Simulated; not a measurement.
Computed with an electronic-structure code on PBE0-D4/def2-TZVP structures; ΔE is electronic, products minus reactants. CBS: MP2 limit from def2 TZ/QZ plus the TZ coupled-cluster correction, frozen cores. Functionals use def2-TZVPP. B3LYP here is the variant with VWN-RPA as its local correlation; programs differ in this. HSE06 is defined as in plane-wave codes. One conformer a species, not always the lowest.

Consider the isomerisation: `CC[C@H](C)O[C@@H](C)CC` → `CC(C)COC(C)(C)C`.

```json
{"level": "r2SCAN-D4", "ΔE (kJ/mol)": "0.3"}
{"level": "B3LYP-D4", "ΔE (kJ/mol)": "2.8"}
{"level": "r2SCANh-D4", "ΔE (kJ/mol)": "0.5"}
{"level": "r2SCAN0-D4", "ΔE (kJ/mol)": "0.7"}
{"level": "BHLYP-D4", "ΔE (kJ/mol)": "3.0"}
{"level": "HSE06", "ΔE (kJ/mol)": "2.5"}
{"level": "CCSD(T)/def2-SVP", "ΔE (kJ/mol)": "1.3"}
{"level": "CCSD/CBS(def2)", "ΔE (kJ/mol)": "-0.1"}
```

Problem. What does CCSD(T)/CBS give? (Best estimate.)

Solution. The program gave: -1.2 kJ/mol. The listed levels differ from it by 1.5, 4.0, 1.7, 1.9, 4.2, 3.7, 2.5, 1.1 kJ/mol.

Largest T1 diagnostic among the species: 0.010.

In def2-TZVPP, CCSD(T) changes the Hartree–Fock value by −7.1 kJ/mol (the triples alone add −1.1 kJ/mol) and MP2 changes it by −9.3 kJ/mol. Leaving LDA and LC-ωPBE aside and taking each functional with its dispersion term where it has one, the values, not all of them listed here, spread over 3.4 kJ/mol, from PBE-QIDH to BHLYP-D4. LDA lies −4.5 kJ/mol from PBE without D4.

CCSD(T)/CBS has its own doubt, a few kJ/mol and more with outer-core shells, so smaller differences from it don't rank the levels.

Wall-clock times of runs on species here (27 atoms): BHLYP-D4/def2-TZVPP single point (2 runs), 3 to 4.3 s each; r2SCAN-D4/def2-TZVPP single point (2 runs), 3 to 5.5 s each; PBE0-D4/def2-TZVPP single point (2 runs), 4.7 to 8.5 s each; CCSD(T)/def2-TZVPP single point (2 runs), 57 s each. They ran on one NVIDIA H100 GPU, with 4 threads of AMD EPYC 7R13. The hosts and some GPUs were shared, so the times are rough. The program was a development build.
